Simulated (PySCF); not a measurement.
Someone meant to run PySCF with PBE0/6-31G, TDA on C$_{3}$H$_{7}$O (SMILES CC(C)[O-]), charge -1, singlet, geometry from GFN2-xTB (in this run its highest filled SCF level lies above zero, so its values depend strongly on the basis, on diffuse functions most of all).

The PySCF input:
```python
from pyscf import gto, scf, dft, tdscf

mol = gto.Mole()
mol.atom = '''
    O     0.08899710    1.43088420   -0.08118659
    C     0.01343825    0.20025079    0.32899196
    H     0.01001676    0.09169714    1.48797866
    C    -1.29684950   -0.56613889   -0.11540926
    C     1.21578017   -0.72282944   -0.12266765
    H    -1.33010427   -0.62689202   -1.20297656
    H     1.23496983   -0.78685306   -1.21038645
    H    -2.16956349   -0.00875399    0.22242518
    H     2.15291093   -0.27830859    0.20993858
    H    -1.33652727   -1.57585545    0.30207714
    H     1.13210721   -1.72980240    0.29494585
'''
mol.basis = '6-31g'
mol.charge = -1
mol.verbose = 3
mol.build()

mf = dft.RKS(mol)
mf.xc = 'pbe0'
mf.max_cycle = 2
mf.kernel()
td = mf.TDA()
td.nstates = 5
td.kernel()
td.analyze()
```

What the program printed (banner, timings and long lists left out):

```
SCF not converged.
SCF energy = -191.731080020438

WARN: Ground state SCF is not converged

Excitation energies (eV)
[0.56524649 0.65980514 0.82591548 1.47150257 1.55943842]

** Singlet excitation energies and oscillator strengths **
Excited State   1:      0.56525 eV   2193.45 nm  f=0.0013
Excited State   2:      0.65981 eV   1879.10 nm  f=0.0001
Excited State   3:      0.82592 eV   1501.17 nm  f=0.0019
Excited State   4:      1.47150 eV    842.57 nm  f=0.0139
Excited State   5:      1.55944 eV    795.06 nm  f=0.0234
```

Task: Find the mistake and give the fix.

Result: The response ran on an unconverged SCF. The run doesn't converge: `WARN: Ground state SCF is not converged`. Mend: converge the SCF first.
```diff
 mf.xc = 'pbe0'
-mf.max_cycle = 2
 mf.kernel()
```
The mended run converges to -193.43210 Eh.
